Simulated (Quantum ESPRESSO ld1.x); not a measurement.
Input file for ld1.x (Quantum ESPRESSO 7.5):

```
 &input
    zed=35.0,
    iswitch=1,
    rel=2,
    dft='RXC-VWN',
    config='[Ar] 3d7',
    rel_dist='average',
    verbosity='high',
    lsmall=.true.,
    prefix='ld1',
    max_out_wfc=37,
    file_charge='ld1.rho',
 /
```

It prints (banner and zero overlaps left out):

```
     Program LD1 v.7.5 starts

     --------------------------- All-electron run ----------------------------

     dirac relativistic calculation

     atomic number is 35.00
     dft =RXC-VWN   lsd =0 sic =0 latt =0  beta=0.20 tr2=1.0E-14
     Exchange-correlation= RXC-VWN
                           (   3   2   0   0   0   0   0)
     mesh =2021 r(mesh) =  99.94819 a.u. xmin = -8.00 dx = 0.00800
     1 Ry =  13.60569312 eV, c = 137.03599908

     n l j   nl                  e(Ry)          e(Ha)          e(eV)
     Spin orbit split results
     1 0 0.5 1S 1( 2.00)    -991.237592105    -495.618796052 -13486.4744901
     2 0 0.5 2S 1( 2.00)    -144.496675779     -72.248337890  -1965.9774279
     2 1 0.5 2P 1( 2.00)    -132.122747738     -66.061373869  -1797.6215603
     2 1 1.5 2P 1( 4.00)    -128.652463022     -64.326231511  -1750.4059314
     3 0 0.5 3S 1( 2.00)     -33.515526929     -16.757763465   -456.0019743
     3 1 0.5 3P 1( 2.00)     -29.163520972     -14.581760486   -396.7899167
     3 1 1.5 3P 1( 4.00)     -28.608276855     -14.304138428   -389.2354357
     3 2 1.5 3D 1( 2.80)     -21.057702798     -10.528851399   -286.5046421
     3 2 2.5 3D 1( 4.20)     -20.959856057     -10.479928028   -285.1733694
     Averaged results
     1 0     1S 1( 2.00)    -991.237592105    -495.618796052 -13486.4744901
     2 0     2S 1( 2.00)    -144.496675779     -72.248337890  -1965.9774279
     2 1     2P 1( 6.00)    -129.809224594     -64.904612297  -1766.1444744
     3 0     3S 1( 2.00)     -33.515526929     -16.757763465   -456.0019743
     3 1     3P 1( 6.00)     -28.793358228     -14.396679114   -391.7535960
     3 2     3D 1( 7.00)     -20.998994753     -10.499497377   -285.7058785

     final scf error:  9.7E-15 reached in  21 iterations

     Etot =   -5123.701686 Ry,   -2561.850843 Ha,  -69711.512790 eV

     Ekin =    5244.638592 Ry,    2622.319296 Ha,   71356.943223 eV
     Encl =  -11945.787528 Ry,   -5972.893764 Ha, -162530.719222 eV
     Eh   =    1734.554338 Ry,     867.277169 Ha,   23599.814028 eV
     Exc  =    -157.107087 Ry,     -78.553544 Ha,   -2137.550819 eV

     normalization and overlap integrals

     s(1S/1S) =  1.000000  <r> =   0.0429  <r2> =    0.0025  r(max) =   0.0281
     LC norm =  0.98399834 + SC norm =  0.01600166 =  1.00000000
     s(2S/2S) =  1.000000  <r> =   0.1896  <r2> =    0.0424  r(max) =   0.1596
     LC norm =  0.99682952 + SC norm =  0.00317048 =  1.00000000
     s(2P/2P) =  1.000000  <r> =   0.1629  <r2> =    0.0326  r(max) =   0.1255
     LC norm =  0.99683051 + SC norm =  0.00316949 =  1.00000000
     s(2P/2P) =  1.000000  <r> =   0.1667  <r2> =    0.0340  r(max) =   0.1286
     LC norm =  0.99690430 + SC norm =  0.00309570 =  1.00000000
     s(3S/3S) =  1.000000  <r> =   0.5338  <r2> =    0.3262  r(max) =   0.4774
     LC norm =  0.99917342 + SC norm =  0.00082658 =  1.00000000
     s(3P/3P) =  1.000000  <r> =   0.5314  <r2> =    0.3284  r(max) =   0.4661
     LC norm =  0.99921519 + SC norm =  0.00078481 =  1.00000000
     s(3P/3P) =  1.000000  <r> =   0.5402  <r2> =    0.3391  r(max) =   0.4736
     LC norm =  0.99923371 + SC norm =  0.00076629 =  1.00000000
     s(3D/3D) =  1.000000  <r> =   0.5222  <r2> =    0.3268  r(max) =   0.4068
     LC norm =  0.99932828 + SC norm =  0.00067172 =  1.00000000
     s(3D/3D) =  1.000000  <r> =   0.5250  <r2> =    0.3301  r(max) =   0.4101
     LC norm =  0.99933330 + SC norm =  0.00066670 =  1.00000000

     LC charge = 24.93196505 + SC charge =  0.06803495 = 25.00000000

     ------------------------ End of All-electron run ------------------------
```

Run on one thread of a shared host, so times are rough (Intel(R) Xeon(R) Processor @ 2.60GHz): 0.54 s of CPU time, 1.4 s wall, 21 iterations on 2021 mesh points.
